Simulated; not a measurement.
The numbers below are computed, except where a source is named.
Question: Coulomb parameter of the 4d shell of the niobium ion Nb+ in the model configuration [Kr] 4d3 5p1, as a second difference U = [E(n + 0.25) + E(n - 0.25) - 2 E(n)] / (0.25)^2 with all orbitals relaxed. "Bare": the charge of the atom changes with n. "Screened": the 5p shell takes up the change at fixed total charge, which measures U(4d,4d) + U(5p,5p) - 2 U(4d,5p). Code: a radial shooting solver on a logarithmic mesh with Libxc functionals. Model: scalar-relativistic Kohn-Sham, PBE, spin-unpolarised, spherical densities, finite nucleus; Fermi nuclear charge, rms radius 4.324 fm. Estimate both.

Answer: U(bare) = 9.422 eV, U(screened by 5p) = 1.907 eV, against the Slater integral F0(4d,4d) = 12.947 eV with frozen orbitals.

Timing: 5 timed runs behind this needed 0.12 to 0.13 s of wall time each (median 0.12 s), on one thread (processor not recorded).
